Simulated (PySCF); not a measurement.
PySCF input (TPSSh/def2-TZVPD):

```python
from pyscf import gto, scf, dft

mol = gto.M(
    atom='''
    Sn    0.38816642    0.33636741   -0.25175574
    O    -1.05484316    1.30050212   -0.95099031
    Cl   -0.64526915   -1.60131693    1.18798290
    ''',
    basis='def2-tzvpd',
    ecp='def2-tzvp',
    charge=-1,
    spin=0,
    verbose=4,
)

mf = dft.RKS(mol, xc='tpssh').density_fit(auxbasis='def2-universal-jkfit')
mf.grids.level = 3
mf.conv_tol = 1e-9
mf.max_cycle = 100
mf.max_memory = 1500
mf.kernel()
if not mf.converged:
    mf = mf.newton()
    mf.kernel(mf.make_rdm1())
mf.analyze()
```

End of the output:

```
Extra cycle  E= -749.831262990751  delta_E= 2.14e-11  |g|= 1.04e-05  |ddm|= 8.87e-06
converged SCF energy = -749.831262990751
**** SCF Summaries ****
Total Energy =                        -749.831262990751156
Nuclear Repulsion Energy =             144.982173653241091
One-electron Energy =                -1415.534890651014621
Two-electron Energy =                  520.721454007022430
Two-electron Coulomb Energy =          575.746131746886249
DFT Exchange-Correlation Energy =      -55.024677739863790
HOMO-LUMO gap [eV] =                     3.378142974304421
**** MO energy ****
MO #1   energy= -101.148617832661  occ= 2
MO #2   energy= -18.8183713471052  occ= 2
MO #3   energy= -9.15013067091442  occ= 2
MO #4   energy= -6.89360561292572  occ= 2
MO #5   energy= -6.89148812528642  occ= 2
MO #6   energy= -6.89083416874468  occ= 2
MO #7   energy= -4.83568961018018  occ= 2
MO #8   energy= -3.19405766703564  occ= 2
MO #9   energy= -3.19088384975855  occ= 2
MO #10  energy= -3.18088687807095  occ= 2
MO #11  energy= -0.80853799903023  occ= 2
MO #12  energy= -0.799676150915601 occ= 2
MO #13  energy= -0.799233437314253 occ= 2
MO #14  energy= -0.791345120259871 occ= 2
MO #15  energy= -0.788561578799456 occ= 2
MO #16  energy= -0.632559011382277 occ= 2
MO #17  energy= -0.559598358601573 occ= 2
MO #18  energy= -0.232018207611532 occ= 2
MO #19  energy= -0.124403769323266 occ= 2
MO #20  energy= -0.107855431919966 occ= 2
MO #21  energy= -0.105687614804343 occ= 2
MO #22  energy= -0.0677923825898127 occ= 2
MO #23  energy= -0.0644628349293354 occ= 2
MO #24  energy= -0.0424539061811846 occ= 2
MO #25  energy= 0.0816905593679621 occ= 0
MO #26  energy= 0.123599612966861  occ= 0
MO #27  energy= 0.132676863075429  occ= 0
MO #28  energy= 0.14606523040194   occ= 0
MO #29  energy= 0.170009873532802  occ= 0
MO #30  energy= 0.178660042041078  occ= 0
MO #31  energy= 0.190677848688389  occ= 0
MO #32  energy= 0.19634673644972   occ= 0
MO #33  energy= 0.205890964671887  occ= 0
MO #34  energy= 0.214992651364558  occ= 0
MO #35  energy= 0.221313468116675  occ= 0
MO #36  energy= 0.238793982838697  occ= 0
MO #37  energy= 0.252105454306243  occ= 0
MO #38  energy= 0.265127202487642  occ= 0
MO #39  energy= 0.267897049023952  occ= 0
MO #40  energy= 0.300899045756162  occ= 0
MO #41  energy= 0.302714954194109  occ= 0
MO #42  energy= 0.335716773828058  occ= 0
MO #43  energy= 0.35375827262596   occ= 0
MO #44  energy= 0.363480586453147  occ= 0
MO #45  energy= 0.380310810255159  occ= 0
MO #46  energy= 0.380834040909229  occ= 0
MO #47  energy= 0.394584297375165  occ= 0
MO #48  energy= 0.40808565071902   occ= 0
MO #49  energy= 0.438088014878536  occ= 0
MO #50  energy= 0.456910672898471  occ= 0
MO #51  energy= 0.470980079376502  occ= 0
MO #52  energy= 0.482874496616455  occ= 0
MO #53  energy= 0.511414246983652  occ= 0
MO #54  energy= 0.5288245539488    occ= 0
MO #55  energy= 0.551340478939188  occ= 0
MO #56  energy= 0.588326266866613  occ= 0
MO #57  energy= 0.600649028223855  occ= 0
MO #58  energy= 0.658889533988835  occ= 0
MO #59  energy= 0.685202818361135  occ= 0
MO #60  energy= 0.700309253425141  occ= 0
MO #61  energy= 0.71446140334961   occ= 0
MO #62  energy= 0.718315442582022  occ= 0
MO #63  energy= 0.756753954758236  occ= 0
MO #64  energy= 0.788385249118417  occ= 0
MO #65  energy= 0.794404440981906  occ= 0
MO #66  energy= 0.797435662135523  occ= 0
MO #67  energy= 0.804633418906008  occ= 0
MO #68  energy= 0.851643212517588  occ= 0
MO #69  energy= 0.875114003236312  occ= 0
MO #70  energy= 0.902547960891696  occ= 0
MO #71  energy= 0.905247040298728  occ= 0
MO #72  energy= 0.953415533364585  occ= 0
MO #73  energy= 0.965151519900994  occ= 0
MO #74  energy= 0.978540848771337  occ= 0
MO #75  energy= 1.01352107135433   occ= 0
MO #76  energy= 1.02120834270332   occ= 0
MO #77  energy= 1.05537947861711   occ= 0
MO #78  energy= 1.07352486910127   occ= 0
MO #79  energy= 1.1634719466689    occ= 0
MO #80  energy= 1.18253205492804   occ= 0
MO #81  energy= 1.20180740237236   occ= 0
MO #82  energy= 1.30675752074077   occ= 0
MO #83  energy= 1.34553492859386   occ= 0
MO #84  energy= 1.36479354446502   occ= 0
MO #85  energy= 1.38504677335017   occ= 0
MO #86  energy= 1.38856392384084   occ= 0
MO #87  energy= 1.45197358177745   occ= 0
MO #88  energy= 1.50470448523916   occ= 0
MO #89  energy= 1.94330582181599   occ= 0
MO #90  energy= 1.95921212309506   occ= 0
MO #91  energy= 2.1044712759488    occ= 0
MO #92  energy= 2.1066451263685    occ= 0
MO #93  energy= 2.11951385425424   occ= 0
MO #94  energy= 2.13012505335322   occ= 0
MO #95  energy= 2.15962019327542   occ= 0
MO #96  energy= 2.17532908919082   occ= 0
MO #97  energy= 2.21152719293629   occ= 0
MO #98  energy= 2.2805684988988    occ= 0
MO #99  energy= 2.29121120178911   occ= 0
MO #100 energy= 2.29270089920269   occ= 0
MO #101 energy= 2.30341334429917   occ= 0
MO #102 energy= 2.30422319428991   occ= 0
MO #103 energy= 2.30523477295019   occ= 0
MO #104 energy= 2.37895995157186   occ= 0
MO #105 energy= 2.45744818421971   occ= 0
MO #106 energy= 2.4866014267689    occ= 0
MO #107 energy= 2.51606486318482   occ= 0
[...]
```
